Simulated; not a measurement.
Nudged elastic band run: BrH5O3Si

Input:

```yaml
crystal:
  periodic: [false, false, false]
  atoms:
    - { symbol: Si, position_ang: [-0.244382, 0.382996, -0.301366] }
    - { symbol: H, position_ang: [0.932312, 0.94509, 0.477452] }
    - { symbol: O, position_ang: [-0.049051, -1.235203, -0.510866] }
    - { symbol: O, position_ang: [-1.513001, 0.864209, 0.618679] }
    - { symbol: O, position_ang: [-0.378159, 1.027601, -1.808024] }
    - { symbol: H, position_ang: [1.495156, -0.116472, 1.429732] }
    - { symbol: Br, position_ang: [1.800759, -1.37363, 2.133641] }
    - { symbol: H, position_ang: [0.362667, -1.717914, 0.243058] }
    - { symbol: H, position_ang: [-2.401142, 0.754358, 0.232309] }
    - { symbol: H, position_ang: [-0.00506, 0.469065, -2.514716] }
basis:
  gaussian: { orbitals: def2-SVP }
hamiltonian:
  xc: lda
neb:
  order_check: false
  images: 6
  f_tol: 0.05
  max_iterations: 60
  climbing: false
  final_atoms:
    - { symbol: Si, position_ang: [-0.53141288, -0.4118538, 0.11301861] }
    - { symbol: H, position_ang: [1.97372995, 1.59901107, 0.25464725] }
    - { symbol: O, position_ang: [-0.64458111, -1.69830024, -0.90454587] }
    - { symbol: O, position_ang: [-1.94354453, 0.11926191, 0.74761678] }
    - { symbol: O, position_ang: [0.11061159, 0.82068787, -0.76778447] }
    - { symbol: H, position_ang: [2.69147964, 1.83104733, 0.473971] }
    - { symbol: Br, position_ang: [0.70050083, -1.00813423, 1.84042155] }
    - { symbol: H, position_ang: [-0.68045297, -2.57847098, -0.4878746] }
    - { symbol: H, position_ang: [-2.41288558, 0.77365258, 0.19697372] }
    - { symbol: H, position_ang: [0.73665405, 0.55319849, -1.46654497] }
  initial_path:
    images:
      - { positions_ang: [[-0.244382, 0.382996, -0.301366], [0.932312, 0.94509, 0.477452], [-0.049051, -1.235203, -0.510866], [-1.513001, 0.864209, 0.618679], [-0.378159, 1.027601, -1.808024], [1.495156, -0.116472, 1.429732], [1.800759, -1.37363, 2.133641], [0.362667, -1.717914, 0.243058], [-2.401142, 0.754358, 0.232309], [-0.00506, 0.469065, -2.514716]] }
      - { positions_ang: [[-0.23787552, 0.27351187, -0.25965059], [1.04766841, 0.94488902, 0.4243615], [0.00246869, -1.29703094, -0.57812614], [-1.49594017, 0.7353112, 0.66638945], [-0.39458721, 0.99473974, -1.71581252], [1.53820244, 0.07693027, 1.34536915], [1.5126898, -1.24018685, 2.14765348], [0.3500942, -1.85073462, 0.12913874], [-2.31390407, 0.83595944, 0.2963054], [-0.00871757, 0.52671088, -2.45572946]] }
      - { positions_ang: [[-0.23136905, 0.16402774, -0.21793518], [1.16302483, 0.94468804, 0.371271], [0.05398839, -1.35885889, -0.64538629], [-1.47887935, 0.60641341, 0.7140999], [-0.41101542, 0.96187848, -1.62360105], [1.58124888, 0.27033255, 1.26100629], [1.22462059, -1.1067437, 2.16166597], [0.3375214, -1.98355525, 0.01521947], [-2.22666614, 0.91756087, 0.3603018], [-0.01237514, 0.58435676, -2.39674292]] }
      - { positions_ang: [[-0.22486257, 0.0545436, -0.17621978], [1.27838124, 0.94448706, 0.31818051], [0.10550808, -1.42068683, -0.71264643], [-1.46181852, 0.47751561, 0.76181034], [-0.42744363, 0.92901721, -1.53138957], [1.62429532, 0.46373482, 1.17664344], [0.93655139, -0.97330056, 2.17567845], [0.32494861, -2.11637587, -0.09869979], [-2.13942821, 0.99916231, 0.4242982], [-0.01603271, 0.64200264, -2.33775637]] }
      - { positions_ang: [[-0.26586698, -0.05900637, -0.11702197], [1.42715523, 1.03790436, 0.28635126], [0.02043235, -1.48684358, -0.76888641], [-1.52332474, 0.3710946, 0.78023003], [-0.35761926, 0.8994582, -1.38278392], [1.79519869, 0.74195187, 1.04010615], [0.77937165, -0.92108687, 2.13378996], [0.17593147, -2.23931258, -0.20311873], [-2.14110586, 1.00191868, 0.4192503], [0.08992644, 0.65402171, -2.18801766]] }
      - { positions_ang: [[-0.35438228, -0.17662218, -0.04034178], [1.60934681, 1.22493993, 0.27578326], [-0.2012388, -1.55732913, -0.81410623], [-1.663398, 0.28715037, 0.76935894], [-0.20154231, 0.87320142, -1.17778411], [2.09395901, 1.10498369, 0.85139443], [0.75308138, -0.95010266, 2.03600049], [-0.10953001, -2.35236538, -0.29803735], [-2.2316991, 0.92582998, 0.34515811], [0.30550231, 0.62041397, -1.94752676]] }
      - { positions_ang: [[-0.44289758, -0.29423799, 0.03633842], [1.79153838, 1.4119755, 0.26521525], [-0.42290996, -1.62781468, -0.85932605], [-1.80347127, 0.20320614, 0.75848786], [-0.04546536, 0.84694465, -0.97278429], [2.39271932, 1.46801551, 0.66268272], [0.7267911, -0.97911845, 1.93821102], [-0.39499149, -2.46541818, -0.39295598], [-2.32229234, 0.84974128, 0.27106591], [0.52107818, 0.58680623, -1.70703586]] }
      - { positions_ang: [[-0.53141288, -0.4118538, 0.11301861], [1.97372995, 1.59901107, 0.25464725], [-0.64458111, -1.69830024, -0.90454587], [-1.94354453, 0.11926191, 0.74761678], [0.11061159, 0.82068787, -0.76778447], [2.69147964, 1.83104733, 0.473971], [0.70050083, -1.00813423, 1.84042155], [-0.68045297, -2.57847098, -0.4878746], [-2.41288558, 0.77365258, 0.19697372], [0.73665405, 0.55319849, -1.46654497]] }
```

Run as:

```bash
$ dft run input.yaml --threads 2 --pin off --max-ram 3072MiB --backend cpu --events-out ev --progress --plain --runs-dir out
```

Output, in part (warnings, iteration lines, the closing report on the highest movable image, with atoms numbered from 0):

```
NEB end point (image 0): max|allowed force component| = 1.845e-2 eV/Å (the criterion of neb.relax_end_points is 1.000e-2)
NEB end point (image 7): max|allowed force component| = 1.606e-2 eV/Å (the criterion of neb.relax_end_points is 1.000e-2)
NEB iter   1: max|band force component| = 5.257e0 eV/Å  barrier→ = 1.3972 eV  barrier← = 1.9837 eV  Δτ_max = 0.2000 Å  (218 SCF iters)
NEB iter   2: max|band force component| = 1.905e0 eV/Å  barrier→ = 1.0635 eV  barrier← = 1.6500 eV  Δτ_max = 0.2000 Å  (188 SCF iters)
NEB iter   3: max|band force component| = 1.540e0 eV/Å  barrier→ = 0.9131 eV  barrier← = 1.4996 eV  Δτ_max = 0.1649 Å  (176 SCF iters)
NEB iter   4: max|band force component| = 6.756e-1 eV/Å  barrier→ = 0.8407 eV  barrier← = 1.4273 eV  Δτ_max = 0.2000 Å  (168 SCF iters)
NEB iter   5: max|band force component| = 4.992e0 eV/Å  barrier→ = 0.7336 eV  barrier← = 1.3201 eV  Δτ_max = 0.1024 Å  (178 SCF iters)
NEB iter   6: max|band force component| = 7.364e-1 eV/Å  barrier→ = 0.6723 eV  barrier← = 1.2589 eV  Δτ_max = 0.1185 Å  (173 SCF iters)
NEB iter   7: max|band force component| = 3.020e-1 eV/Å  barrier→ = 0.6901 eV  barrier← = 1.2766 eV  Δτ_max = 0.0644 Å  (169 SCF iters)
NEB iter   8: max|band force component| = 3.872e-1 eV/Å  barrier→ = 0.6842 eV  barrier← = 1.2707 eV  Δτ_max = 0.0324 Å  (171 SCF iters)
NEB iter   9: max|band force component| = 3.223e-1 eV/Å  barrier→ = 0.6792 eV  barrier← = 1.2658 eV  Δτ_max = 0.0323 Å  (171 SCF iters)
NEB iter  10: max|band force component| = 1.387e-1 eV/Å  barrier→ = 0.6671 eV  barrier← = 1.2536 eV  Δτ_max = 0.0340 Å  (175 SCF iters)
NEB iter  11: max|band force component| = 2.142e-1 eV/Å  barrier→ = 0.6741 eV  barrier← = 1.2606 eV  Δτ_max = 0.0169 Å  (175 SCF iters)
NEB iter  12: max|band force component| = 4.616e-2 eV/Å  barrier→ = 0.6692 eV  barrier← = 1.2557 eV  Δτ_max = 0.0000 Å  (349 SCF iters)
Total energy: -83960.66154809 eV, -3085.4974013119 hartree
Atom 0 at    -0.190538    -0.065369     0.011499 Å, force    -0.075306    -0.194530     0.161606 eV/Å
Atom 1 at     1.296281     1.051825     0.180854 Å, force     0.139034     0.164824    -0.038880 eV/Å
Atom 2 at     0.143113    -1.474417    -0.766891 Å, force    -0.054524    -0.092083    -0.023623 eV/Å
Atom 3 at    -1.456803     0.495242     0.887549 Å, force    -0.098777    -0.021044     0.034868 eV/Å
Atom 4 at    -0.329327     0.950731    -1.314090 Å, force     0.130317    -0.036921     0.199243 eV/Å
Atom 5 at     1.361766     0.545958     0.852683 Å, force     0.128036     0.325973    -0.228258 eV/Å
Atom 6 at     0.743278    -1.054978     2.072266 Å, force    -0.180417    -0.025721    -0.133755 eV/Å
Atom 7 at     0.453238    -2.115524    -0.086319 Å, force    -0.031308    -0.090563    -0.088930 eV/Å
Atom 8 at    -1.995430     1.091776     0.326493 Å, force    -0.005676     0.005129    -0.047029 eV/Å
Atom 9 at    -0.025479     0.574855    -2.164145 Å, force     0.048621    -0.035064     0.164759 eV/Å
Dipole moment:     0.048827     0.231115    -0.555059 e Å
```

The run converged. No image climbed, so the highest image needn't sit at the top of the path. The orbitals stay closed-shell, which can raise the energy where a bond breaks towards radicals; this wasn't checked here.

Final band (atoms are numbered from 1 in the order of the input):

```json
{"image": "0", "path coordinate (Å)": "0.00", "energy (eV)": "0.00", "Si1–H2 (Å)": "1.52", "H6–Br7 (Å)": "1.47", "Si1–Br7 (Å)": "3.63"}
{"image": "1", "path coordinate (Å)": "0.80", "energy (eV)": "0.04", "Si1–H2 (Å)": "1.52", "H6–Br7 (Å)": "1.48", "Si1–Br7 (Å)": "3.43"}
{"image": "2", "path coordinate (Å)": "1.61", "energy (eV)": "0.47", "Si1–H2 (Å)": "1.57", "H6–Br7 (Å)": "1.59", "Si1–Br7 (Å)": "2.92"}
{"image": "3", "path coordinate (Å)": "2.41", "energy (eV)": "0.67", "Si1–H2 (Å)": "1.87", "H6–Br7 (Å)": "2.11", "Si1–Br7 (Å)": "2.47"}
{"image": "4", "path coordinate (Å)": "3.21", "energy (eV)": "0.16", "Si1–H2 (Å)": "2.36", "H6–Br7 (Å)": "2.40", "Si1–Br7 (Å)": "2.29"}
{"image": "5", "path coordinate (Å)": "4.02", "energy (eV)": "-0.31", "Si1–H2 (Å)": "2.79", "H6–Br7 (Å)": "2.61", "Si1–Br7 (Å)": "2.23"}
{"image": "6", "path coordinate (Å)": "4.82", "energy (eV)": "-0.54", "Si1–H2 (Å)": "3.01", "H6–Br7 (Å)": "3.13", "Si1–Br7 (Å)": "2.21"}
{"image": "7", "path coordinate (Å)": "5.62", "energy (eV)": "-0.59", "Si1–H2 (Å)": "3.22", "H6–Br7 (Å)": "3.73", "Si1–Br7 (Å)": "2.20"}
```

Run time: 67 s on 2 threads of Intel(R) Xeon(R) Platinum 8488C (Sapphire Rapids), on a shared host, peak memory 0.18 GiB.
